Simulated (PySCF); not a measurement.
H7OSi2, charge +1, singlet, at a GFN2-xTB geometry; DF-MP2/def2-SVP run with PySCF.

A correct input:

Input for PySCF:
```python
from pyscf import gto, scf, mp

mol = gto.M(
    atom='''
Si    1.572886   -0.325796    0.432653
O     0.045220   -0.200254   -0.519360
Si   -1.596613    0.445933   -0.139849
H     2.514900   -0.407955   -0.673236
H     1.510345    0.926563    1.163955
H     1.342425   -1.541629    1.196600
H     0.081486   -0.674743   -1.359114
H    -2.193214   -0.671831    0.573992
H    -2.057643    0.684741   -1.499104
H    -1.227876    1.604961    0.652527
''',
    basis='def2-svp',
    charge=1,
    spin=0,
    verbose=4,
)

mf = scf.RHF(mol)
mf = mf.density_fit(auxbasis='def2-universal-jkfit')
mf.kernel()

pt = mp.MP2(mf, frozen=11)
pt.kernel()
print('E(MP2) = %.10f' % pt.e_tot)
```

It converges to -656.74413 Eh.

Edit:
```diff
-pt = mp.MP2(mf, frozen=11)
+pt = mp.MP2(mf)
 pt.kernel()
```

Task: What does the program do after this edit?

Result: frozen was left out, so core electrons are correlated in a valence basis. The run ends without an error, but with the wrong result: -656.76633 Eh against -656.74413 Eh for the correct input (-13.93 kcal/mol). Signs: MP2 correlation energy -0.4085 Eh in place of -0.3863 Eh.

Edit:
```diff
-pt = mp.MP2(mf, frozen=11)
+pt = mp.MP2(mf, frozen=[1, 2, 3, 4, 5, 6, 7, 8, 9, 10, 11])
 pt.kernel()
```

Task: Predict the outcome of the edited job.

Result: The frozen orbitals were listed from 1, but PySCF counts from 0. The run ends without an error, but with the wrong result: -656.68773 Eh against -656.74413 Eh for the correct input (35.39 kcal/mol). Signs: MP2 correlation energy -0.3299 Eh in place of -0.3863 Eh.

Edit:
```diff
-pt = mp.MP2(mf, frozen=11)
-pt.kernel()
+pt = mp.MP2(mf)
+pt.kernel(11)
 print('E(MP2) = %.10f' % pt.e_tot)
```

Task: What does the program do after this edit?

Result: The core count was passed to kernel() in place of the constructor. The run ends without an error, but with the wrong result: -656.76633 Eh against -656.74413 Eh for the correct input (-13.93 kcal/mol). Signs: MP2 correlation energy -0.4085 Eh in place of -0.3863 Eh.

Edit:
```diff
-pt = mp.MP2(mf, frozen=11)
+pt = mf.MP2(frozen=11)
 pt.kernel()
```

Task: Predict the outcome of the edited job.

Result: frozen was passed through mf.MP2(...) on a density-fitted mean field. The run ends without an error, but with the wrong result: -656.76633 Eh against -656.74413 Eh for the correct input (-13.93 kcal/mol). Signs: MP2 correlation energy -0.4085 Eh in place of -0.3863 Eh.
